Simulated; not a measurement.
Program: an electronic-structure code. Geometries: PBE0-D4/def2-TZVP. ΔE: electronic, gas phase. CCSD(T)/CBS adds triple-zeta CCSD(T) − MP2 to the extrapolated MP2 energy (def2 sets, frozen cores). Functionals use def2-TZVPP. B3LYP here is the variant with VWN-RPA as its local correlation; programs differ in this. Elements past krypton have def2 core potentials. For Se, Sn, Ti outer-core shells are correlated without core-valence functions, which leaves a few kJ/mol of doubt a bond. Scalar relativity is left out up to krypton. One conformer a species, not always the lowest.

Reaction (redistribution): `C[N](C)[Sn]([F])([F])[F]` + `C[O][Ti]([F])([Cl])[SeH]` → `C[O][Sn]([F])([F])[F]` + `C[N](C)[Ti]([F])([Cl])[SeH]`

`C[N](C)[Sn]([F])([F])[F]`:

Cartesian coordinates in Å:
```
C 0.812 -0.034 -1.319
N 0.369 -0.077 0.062
C 0.694 1.115 0.822
Sn -1.325 -1.013 0.470
F -2.968 -0.207 -0.043
F -1.347 -2.708 -0.371
F -1.490 -1.270 2.338
H 0.380 0.800 -1.888
H 0.571 -0.968 -1.832
H 1.902 0.077 -1.336
H 0.367 1.013 1.860
H 0.252 2.030 0.405
H 1.782 1.241 0.832
```

`C[O][Ti]([F])([Cl])[SeH]`:

```xyz
10

C    -1.722   -0.722    0.748
O    -0.511   -0.302    0.197
Ti    0.931    0.110   -0.658
F     2.081   -1.213   -0.717
Cl    0.453    0.762   -2.706
Se    1.833    1.940    0.638
H    -2.536   -0.508    0.051
H    -1.685   -1.795    0.950
H    -1.897   -0.185    1.683
H     3.054    1.913   -0.186
```

`C[O][Sn]([F])([F])[F]`:

Z-matrix (Å, degrees):
```
C
O 1 1.423
H 1 1.094 2 111.9
H 1 1.094 2 112.0 3 -123.1
H 1 1.091 2 106.5 3 118.5
Sn 2 1.916 1 120.8 3 62.5
F 6 1.881 2 109.6 1 178.4
F 6 1.890 2 112.5 1 -61.4
F 6 1.890 2 112.3 1 58.2
```

`C[N](C)[Ti]([F])([Cl])[SeH]`:

Cartesian coordinates in Å:
```
C -1.345 -0.118 -0.540
N 0.079 0.009 -0.329
C 0.735 0.975 -1.176
Ti 0.865 -1.027 0.962
F 2.604 -0.861 0.821
Cl 0.185 -3.127 0.796
Se 0.089 -0.053 3.063
H -1.848 0.838 -0.347
H -1.559 -0.424 -1.571
H -1.773 -0.867 0.131
H 0.319 1.976 -1.010
H 0.594 0.719 -2.233
H 1.804 1.006 -0.967
H -0.749 0.954 2.400
```

CCSD(T)/CBS gives +32.9 kJ/mol.

(1) Another level gave +41.8 kJ/mol. Which?
A. MP2/def2-TZVPP
B. B3LYP/def2-TZVPP
C. r2SCAN/def2-TZVPP
D. CCSD(T)/def2-TZVPP

Largest T1 diagnostic among the species: 0.023, so the coupled-cluster value is less sure than usual.

Answers

(1) C. r2SCAN 41.8, CCSD(T)/def2-TZVPP 37.2, MP2/def2-TZVPP 32.2, B3LYP 48.8 kJ/mol.

The D4 term adds −6.2 kJ/mol with B3LYP and −3.6 kJ/mol with PBE0; it sums over pairs of atoms, weighted by their polarisabilities, and B3LYP, whose exchange is more repulsive, gets the larger term. In def2-TZVPP, CCSD(T) changes the Hartree–Fock value by −18.3 kJ/mol (the triples alone add −4.4 kJ/mol) and MP2 changes it by −23.3 kJ/mol.

CCSD(T)/CBS has its own doubt, a few kJ/mol and more with outer-core shells, so smaller differences from it don't rank the levels.

Wall times of runs on species here (9 to 14 atoms): PBE0-D4/def2-TZVPP single point (4 runs), 3.1 to 18 s each on 2 to 4 threads, plus one NVIDIA H100 GPU for 3 of the runs; PBE0-D4/def2-TZVP relaxation (4 runs), 23 s to 3.2 min each on 2 to 4 threads, plus one NVIDIA H100 GPU for 3 of the runs; CCSD(T)/def2-TZVPP single point (4 runs), 17 s to 4.4 min each on 2 to 4 threads, plus one NVIDIA H100 GPU for 3 of the runs; PBE0-D4/def2-TZVP vibrational analysis (2 runs), 1.9 to 2.4 min each on 2 to 4 threads, plus one NVIDIA H100 GPU for one of the runs. The processor was AMD EPYC 7R13 (where recorded). Some hosts and some GPUs were shared with other jobs. The program was a development build.
